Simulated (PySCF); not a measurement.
C4H13N2Si, charge +1, singlet, geometry from GFN2-xTB (a state made from the parent by changing its charge); HF/STO-3G (PySCF).

PySCF was given this input:
```python
from pyscf import gto, scf

mol = gto.M(
    atom='''
C     1.61334050   -1.27671137    0.79868427
N     1.47161817   -0.05566807    0.01608865
C     2.71427400    0.32250311   -0.64415659
Si    0.04592144    0.80795579   -0.19279041
N    -1.46903040    0.10119801   -0.02695278
C    -1.76083414   -1.31833640   -0.17946683
C    -2.64667289    0.86689119    0.36034922
H     0.70457595   -1.49434475    1.35229669
H     1.85157919   -2.12169857    0.15053243
H     2.43191909   -1.15227728    1.50896601
H     3.01117216   -0.45500019   -1.34997237
H     2.60504527    1.25889054   -1.18484993
H     3.50655244    0.43519622    0.09668697
H     0.12543545    2.20694935   -0.52661132
H    -2.57925454   -1.43998717   -0.89041271
H    -0.89510681   -1.85791296   -0.55239757
H    -2.07163929   -1.75010541    0.77333825
H    -2.42387508    1.92867249    0.42424943
H    -3.00706896    0.52719303    1.33274607
H    -3.44099423    0.71825488   -0.37191775
''',
    basis='sto-3g',
    charge=1,
    verbose=4,
)

mf = scf.RHF(mol)
mf.conv_tol = 1e-11
mf.kernel()
mf.analyze()
```

The log (banner, timings and long lists left out):

```
PySCF version 2.14.0

[INPUT] verbose = 4
[INPUT] num. atoms = 20
[INPUT] num. electrons = 64
[INPUT] charge = 1
[INPUT] spin (= nelec alpha-beta = 2S) = 0
[INPUT] symmetry False subgroup None
[INPUT] Mole.unit = angstrom
[INPUT] Symbol           X                Y                Z      unit          X                Y                Z       unit  Magmom
[INPUT]  1 C      1.613340500000  -1.276711370000   0.798684270000 AA    3.048771690669  -2.412634829418   1.509294530298 Bohr   0.0
[INPUT]  2 N      1.471618170000  -0.055668070000   0.016088650000 AA    2.780955301234  -0.105197406183   0.030403142214 Bohr   0.0
[INPUT]  3 C      2.714274000000   0.322503110000  -0.644156590000 AA    5.129234487028   0.609442552220  -1.217279536434 Bohr   0.0
[INPUT]  4 Si     0.045921440000   0.807955790000  -0.192790410000 AA    0.086778944846   1.526815163857  -0.364321074343 Bohr   0.0
[INPUT]  5 N     -1.469030400000   0.101198010000  -0.026952780000 AA   -2.776065124660   0.191236523251  -0.050933372496 Bohr   0.0
[INPUT]  6 C     -1.760834140000  -1.318336400000  -0.179466830000 AA   -3.327494275384  -2.491294736045  -0.339143157144 Bohr   0.0
[INPUT]  7 C     -2.646672890000   0.866891190000   0.360349220000 AA   -5.001486903411   1.638186928898   0.680961335001 Bohr   0.0
[INPUT]  8 H      0.704575950000  -1.494344750000   1.352296690000 AA    1.331455579455  -2.823902313182   2.555470383256 Bohr   0.0
[INPUT]  9 H      1.851579190000  -2.121698570000   0.150532430000 AA    3.498977567044  -4.009429216181   0.284465065565 Bohr   0.0
[INPUT] 10 H      2.431919090000  -1.152277280000   1.508966010000 AA    4.595661037201  -2.177488478759   2.851532490178 Bohr   0.0
[INPUT] 11 H      3.011172160000  -0.455000190000  -1.349972370000 AA    5.690290696315  -0.859825745725  -2.551078055030 Bohr   0.0
[INPUT] 12 H      2.605045270000   1.258890540000  -1.184849930000 AA    4.922822102394   2.378958341406  -2.239041866410 Bohr   0.0
[INPUT] 13 H      3.506552440000   0.435196220000   0.096686970000 AA    6.626423753025   0.822401666246   0.182711893114 Bohr   0.0
[INPUT] 14 H      0.125435450000   2.206949350000  -0.526611320000 AA    0.237038646812   4.170529842287  -0.995151168896 Bohr   0.0
[INPUT] 15 H     -2.579254540000  -1.439987170000  -0.890412710000 AA   -4.874084686141  -2.721181374188  -1.682636159732 Bohr   0.0
[INPUT] 16 H     -0.895106810000  -1.857912960000  -0.552397570000 AA   -1.691506723133  -3.510946657680  -1.043880119175 Bohr   0.0
[INPUT] 17 H     -2.071639290000  -1.750105410000   0.773338250000 AA   -3.914830886988  -3.307219914020   1.461397494150 Bohr   0.0
[INPUT] 18 H     -2.423875080000   1.928672490000   0.424249430000 AA   -4.580460061358   3.644662790083   0.801715231203 Bohr   0.0
[INPUT] 19 H     -3.007068960000   0.527193030000   1.332746070000 AA   -5.682536772081   0.996250441480   2.518525065890 Bohr   0.0
[INPUT] 20 H     -3.440994230000   0.718254880000  -0.371917750000 AA   -6.502536690909   1.357305010832  -0.702822688364 Bohr   0.0

nuclear repulsion = 398.861606568425
number of shells = 36
number of NR pGTOs = 156
number of NR cGTOs = 52
basis = sto-3g
ecp = {}

******** <class 'pyscf.scf.hf.RHF'> ********
method = RHF
initial guess = minao
damping factor = 0
level_shift factor = 0
DIIS = <class 'pyscf.scf.diis.CDIIS'>
diis_start_cycle = 1
diis_space = 8
diis_damp = 0
SCF conv_tol = 1e-11
SCF conv_tol_grad = None
SCF max_cycles = 50
direct_scf = True
direct_scf_tol = 1e-13
Set gradient conv threshold to 3.16228e-06
Initial guess from minao.
init E= -551.392828595722
  HOMO = -0.204827892341924  LUMO = 0.105654194000057  gap/eV = 8.44865
cycle= 1 E= -550.106234416805  delta_E= 1.29  |g|= 0.352  |ddm|= 5.27
  HOMO = -0.452823004929705  LUMO = -0.0177427613782825  gap/eV = 11.83914
cycle= 2 E= -550.155047137706  delta_E= -0.0488  |g|= 0.112  |ddm|= 0.662
  HOMO = -0.480436246235151  LUMO = -0.00599450648198396  gap/eV = 12.91022
cycle= 3 E= -550.159086643883  delta_E= -0.00404  |g|= 0.0306  |ddm|= 0.172
  HOMO = -0.470132535383934  LUMO = 0.00128202926909826  gap/eV = 12.82784
cycle= 4 E= -550.159484690949  delta_E= -0.000398  |g|= 0.0036  |ddm|= 0.0618
  HOMO = -0.472461754869649  LUMO = -0.000168079385165165  gap/eV = 12.85177
cycle= 5 E= -550.15949382766  delta_E= -9.14e-06  |g|= 0.00136  |ddm|= 0.00841
  HOMO = -0.472654983727973  LUMO = -0.000457681388909559  gap/eV = 12.84914
cycle= 6 E= -550.159495429033  delta_E= -1.6e-06  |g|= 0.000425  |ddm|= 0.00388
  HOMO = -0.472681178361365  LUMO = -0.000359863146029427  gap/eV = 12.85252
cycle= 7 E= -550.159495636467  delta_E= -2.07e-07  |g|= 6.14e-05  |ddm|= 0.00176
  HOMO = -0.472696513106551  LUMO = -0.000371457381577844  gap/eV = 12.85262
cycle= 8 E= -550.159495640333  delta_E= -3.87e-09  |g|= 1.03e-05  |ddm|= 0.000241
  HOMO = -0.472697502525476  LUMO = -0.000372971495626429  gap/eV = 12.85261
cycle= 9 E= -550.159495640431  delta_E= -9.81e-11  |g|= 2.3e-06  |ddm|= 3.42e-05
  HOMO = -0.472697576071999  LUMO = -0.000373068974201751  gap/eV = 12.85260
cycle= 10 E= -550.159495640435  delta_E= -4.66e-12  |g|= 5.99e-07  |ddm|= 8.35e-06
  HOMO = -0.47269749504852  LUMO = -0.000372977739375058  gap/eV = 12.85260
Extra cycle  E= -550.159495640437  delta_E= -1.82e-12  |g|= 3.21e-07  |ddm|= 1.79e-06
converged SCF energy = -550.159495640437
**** SCF Summaries ****
Total Energy =                        -550.159495640437171
Nuclear Repulsion Energy =             398.861606568424577
One-electron Energy =                -1536.242907659410776
Two-electron Energy =                  587.221805450549027
Two-electron Coulomb Energy =          646.102134959763248
DFT Exchange-Correlation Energy =      -58.880329509214221
HOMO-LUMO gap [eV] =                    12.852604767209302
**** MO energy ****
MO #1   energy= -68.3098386528659  occ= 2
MO #2   energy= -15.5230158613112  occ= 2
MO #3   energy= -15.5229925514863  occ= 2
MO #4   energy= -11.2531962646732  occ= 2
MO #5   energy= -11.2531783103763  occ= 2
MO #6   energy= -11.2515348020667  occ= 2
MO #7   energy= -11.2515331372069  occ= 2
MO #8   energy= -6.28360223711684  occ= 2
MO #9   energy= -4.30885703453561  occ= 2
MO #10  energy= -4.30854965767533  occ= 2
MO #11  energy= -4.30794355804852  occ= 2
MO #12  energy= -1.36075708778192  occ= 2
MO #13  energy= -1.33983022964314  occ= 2
MO #14  energy= -1.09739409966359  occ= 2
MO #15  energy= -1.0906987542197   occ= 2
MO #16  energy= -1.03465897756216  occ= 2
MO #17  energy= -0.990089969599348 occ= 2
MO #18  energy= -0.862133097376165 occ= 2
MO #19  energy= -0.791037050780498 occ= 2
MO #20  energy= -0.780591924117072 occ= 2
MO #21  energy= -0.773806906188996 occ= 2
MO #22  energy= -0.759557679490845 occ= 2
MO #23  energy= -0.736604883667055 occ= 2
MO #24  energy= -0.723481472275596 occ= 2
MO #25  energy= -0.683736841054357 occ= 2
MO #26  energy= -0.683732888615327 occ= 2
MO #27  energy= -0.66432590129462  occ= 2
MO #28  energy= -0.655520992358566 occ= 2
MO #29  energy= -0.654364350453077 occ= 2
MO #30  energy= -0.637594415819793 occ= 2
MO #31  energy= -0.532791159361785 occ= 2
MO #32  energy= -0.47269749504852  occ= 2
MO #33  energy= -0.000372977739375058 occ= 0
MO #34  energy= 0.138426944979385  occ= 0
MO #35  energy= 0.321641183243364  occ= 0
MO #36  energy= 0.329066202071214  occ= 0
MO #37  energy= 0.433090848976757  occ= 0
MO #38  energy= 0.436666884725111  occ= 0
MO #39  energy= 0.495299963939478  occ= 0
MO #40  energy= 0.507855043393808  occ= 0
 ** Mulliken pop on meta-lowdin orthogonal AOs  **
 ** Mulliken pop  **
 ** Mulliken atomic charges  **
charge of    0C =     -0.02239
charge of    1N =     -0.27903
charge of    2C =     -0.02264
charge of    3Si =      1.01756
charge of    4N =     -0.27903
charge of    5C =     -0.02239
charge of    6C =     -0.02264
charge of    7H =      0.04915
charge of    8H =      0.05626
charge of    9H =      0.06348
charge of   10H =      0.05829
charge of   11H =      0.04876
charge of   12H =      0.06129
charge of   13H =     -0.04388
charge of   14H =      0.06348
charge of   15H =      0.04915
charge of   16H =      0.05626
charge of   17H =      0.04876
charge of   18H =      0.05829
charge of   19H =      0.06129

WARN: System has nonzero charge 1; the dipole moment is origin-dependent.
Location of origin: [0. 0. 0.]

Dipole moment(X, Y, Z, Debye):  0.10170,  1.78937, -0.42697
```
